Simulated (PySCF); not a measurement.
## Variants of one PySCF input: HAt

Base input, run as `OMP_NUM_THREADS=1 python input.py` with PySCF 2.14:

```python
from pyscf import gto, scf, mp

mol = gto.M(
    atom='H 0 0 0; At 0 0 1.571',
    basis='def2-tzvpp',
    ecp={'At': 'def2-tzvpp'},
    charge=0,
    spin=0,
    verbose=4,
)
mf = scf.RHF(mol)
mf.kernel()
mp.MP2(mf, frozen=4).kernel()
mf.dip_moment()
print('orbital energies (hartree):', mf.mo_energy[..., max(0, mol.nelec[1]-3):mol.nelec[0]+3].round(4))
```

Base result: E(SCF) = -261.926714 Eh, 9 cycles, E(MP2) − E(SCF) = -0.53488 Eh, μz(SCF) = -0.23 D. Stability towards an unrestricted solution was not tested. The bond length is a typed value, not an optimised one.

Run time: 1 s on 1 thread of Arm Neoverse V2 (shared host), peak memory 0.14 GiB.

Each row names what differs from the base; energies in brackets are changes from the base.

| change | result | wall time (s) |
| --- | --- | --- |
| functional: none (Hartree–Fock) → pbesol; SCF type: RHF → RKS; step after the SCF: mp2 → analyze | E(SCF) = -262.851235 Eh, 9 cycles, μz(SCF) = -0.20 D | 2.3 |
| electric field along z (a.u.): none → 0.005 | E(SCF) = -261.926683 Eh (+0.0008 eV), 9 cycles, E(MP2) − E(SCF) = -0.53501 Eh, μz(SCF) = 0.20 D | 0.97 |
| basis set: def2-tzvpp → x2c-svpall; core potential: on → off; spin-free X2C: off → on; frozen orbitals: 4 → 34 | E(SCF) = -22871.989222 Eh, 9 cycles, E(MP2) − E(SCF) = -0.38772 Eh, μz(SCF) = -0.25 D | 3.5 |
| step after the SCF: mp2 → tdhf; number of roots: default → 6 | E(SCF) = -261.926714 Eh (+0.0000 eV), 9 cycles, μz(SCF) = -0.23 D, first singlet excitations without spin–orbit coupling 6.00, 6.00, 10.34, 10.34, 10.75 eV | 5.7 |
| length unit: angstrom → bohr [unsound on purpose] | E(SCF) = -260.747389 Eh (+32.0911 eV), 9 cycles, E(MP2) − E(SCF) = -0.56012 Eh, μz(SCF) = -0.95 D | 0.96 |
| smearing width (hartree): none → 0.05; step after the SCF: mp2 → none | E(SCF) = -261.911392 Eh (+0.4169 eV), 12 cycles, μz(SCF) = -0.24 D | 0.89 |
| charge: 0 → 2; SCF type: RHF → UHF [another spin of the ion may lie lower] [spin-contaminated] | E(SCF) = -260.956963 Eh (+26.3883 eV), 11 cycles, E(MP2) − E(SCF) = -0.46588 Eh, ⟨S²⟩ = 1.016 | 1.4 |
| geometry: bond 1.571 → bond 0 [unsound on purpose] | stops with RuntimeError (Ill geometry) | 0.46 |
| Cartesian functions: off → on | E(SCF) = -261.926927 Eh (-0.0058 eV), 9 cycles, E(MP2) − E(SCF) = -0.54838 Eh, μz(SCF) = -0.23 D | 1.2 |
| spin (2S): 0 → 4; SCF type: RHF → UHF [an earlier cycle lay lower, so not the lowest solution of its kind] [a high spin state] | E(SCF) = -261.351522 Eh (+15.6518 eV), 14 cycles, E(MP2) − E(SCF) = -0.49856 Eh, ⟨S²⟩ = 6.015, μz(SCF) = 0.53 D | 1.3 |
| electric field along z (a.u.): none → 0.01 | E(SCF) = -261.927493 Eh (-0.0212 eV), 9 cycles, E(MP2) − E(SCF) = -0.53513 Eh, μz(SCF) = 0.63 D | 0.97 |
| core potential: on → off [unsound on purpose] | E(SCF) = -4892.278627 Eh, 10 cycles, E(MP2) − E(SCF) = -0.16168 Eh, μz(SCF) = -2.54 D | 1.1 |
| basis set: def2-tzvpp → cc-pvtz-f13; core potential: on → off [unsound on purpose] | stops with BasisNotFoundError (cc-pvtz-f13) | 0.54 |
| geometry: bond 1.571 → bond 10 [unsound on purpose] [stretched restricted solution, likely unstable] | not converged: SCF after 50 cycles | 1.5 |
| DIIS space: default → 2 | E(SCF) = -261.926714 Eh (+0.0000 eV), 13 cycles, E(MP2) − E(SCF) = -0.53488 Eh, μz(SCF) = -0.23 D | 1 |
| step after the SCF: mp2 → polarizability | E(SCF) = -261.926714 Eh (+0.0000 eV), 9 cycles, μz(SCF) = -0.23 D, α(xx, yy, zz) = 27.5, 27.5, 33.6 bohr³ | 1.1 |

Question: Order these changes by how far they move the SCF energy from the base, largest first: (1) Cartesian functions: off → on; (2) electric field along z (a.u.): none → 0.005; (3) electric field along z (a.u.): none → 0.01.

Answer: (3) -0.0212 eV, (1) -0.0058 eV, (2) +0.0008 eV.
